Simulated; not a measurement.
Ideal-gas functions of GeH4S2Si, SMILES `[SiH3][GeH]1[S][S]1` at 500 K and 1 bar, from a frequency run at PBE0-D4/def2-TZVP.

Molar mass 168.86 g/mol, point group Cs (symmetry number 1), electronic degeneracy 1, moments of inertia 131.228, 355.666, 376.645 u Å². Harmonic wavenumbers (cm⁻¹, unscaled): 78, 94, 106, 341, 374, 391, 507, 508, 541, 555, 694, 860, 926, 936, 2155, 2229, 2242, 2266.

Use S(trans) = R[1.5 ln M + 2.5 ln T − 1.1517]; rotational temperatures θ = 24.2544 K / I; S(rot) = R[ln(√π/σ · √(T³/θAθBθC)) + 1.5]; for each mode x = 1.438777 ν̃/T, S = R[x/(eˣ − 1) − ln(1 − e⁻ˣ)] and H = RT x/(eˣ − 1); 1 cm⁻¹ = 0.0119627 kJ/mol; R = 8.31446 J/(mol·K).

Question: By hand: the entropy, in J/(mol·K).

Answer: Translation 183.6. Rotation: θ = 0.1848, 0.0682, 0.0644 K, giving 124.3. Vibration, mode by mode: 20.75, 19.21, 18.22, 8.80, 8.09, 7.76, 5.87, 5.86, 5.43, 5.25, 3.82, 2.62, 2.26, 2.21, 0.12, 0.10, 0.10, 0.09, in all 116.6. Electronic 0.0. Sum 424.5 J/(mol·K).

Question: By hand: H − E and G − E in kJ/mol, counted from the electronic energy.

Answer: Zero-point energy ½ × 15803 × 0.0119627 = 94.5; thermal vibration 29.0; translation, rotation and pV give 4 RT = 16.6. H − E = 140.1 kJ/mol, and G − E = 140.1 − 500 × 424.5/1000 = -72.2 kJ/mol.

Vibration gives 27 % of the entropy, 58.2 J/(mol·K) of it from the modes under 150 cm⁻¹: soft modes count most, and the harmonic formula is weakest for them.

Wall times of runs on this molecule (8 atoms): PBE0-D4/def2-TZVP relaxation, 33 s; PBE0-D4/def2-TZVP vibrational analysis, 1.9 min. They ran on 4 threads of Intel Xeon Platinum 8559C. The hosts were shared, and the program was a development build.
